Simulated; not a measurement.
The structure below was handed to an optimiser as a first guess. C2H9FSi2 (intended: SMILES C[Si](C)(F)[SiH3]), positions of Si2 and C3 exchanged.

```xyz
14

C      1.0183    -1.4856    -0.2987
Si     0.8414     1.5538    -0.4592
C      0.2751     0.0412     0.4759
F      0.7688     0.1548     2.0840
Si    -1.9512    -0.0931     0.3873
H      0.6918    -1.5595    -1.3563
H      0.6792    -2.3840     0.2568
H      2.1248    -1.4200    -0.2566
H      0.3973     2.4603     0.0009
H      0.5150     1.4779    -1.5168
H      1.9478     1.6214    -0.4173
H     -2.3748    -0.1920    -1.0172
H     -2.3970    -1.2861     1.1219
H     -2.5365     1.1108     0.9953
```
Charge 0, spin multiplicity 1.

Method: PBE0/def2-TZVP, restricted as run.

After 10 energy evaluations the energy has fallen by 922.3 kJ/mol and it rearranges, SMILES CC(F)([SiH3])[SiH3]. Against the start: Newly counted as bonds: C1–C3 (1.87 → 1.52 Å), C3–F4 (1.69 → 1.42 Å). The end point (Cs): minimum.

Final geometry:
```xyz
14

C      0.8194    -1.3309    -0.1864
Si     0.8313     1.4989    -0.4510
C      0.1817    -0.0804     0.3901
F      0.5680     0.0151     1.7553
Si    -1.7187    -0.1888     0.3888
H      0.5490    -1.4454    -1.2397
H      0.4856    -2.2245     0.3487
H      1.9100    -1.2821    -0.1194
H      0.2532     2.7009     0.2006
H      0.4381     1.4783    -1.8858
H      2.3137     1.5285    -0.3448
H     -2.1968    -0.2683    -1.0179
H     -2.1335    -1.4134     1.1222
H     -2.3007     1.0120     1.0392
```

Another start of this set ends 302.0 kJ/mol lower at this level (the intended structure, SMILES C[Si](C)(F)[SiH3]; Cs). Bonds are judged by distance (1.2 times the sum of covalent radii, 1.32 for bridging hydrogen, 1.5 where pieces are held stiffly; atoms across a flat four-ring of two O, N, S or halogen bridges, and doubly bridged s-block atoms, are not joined).
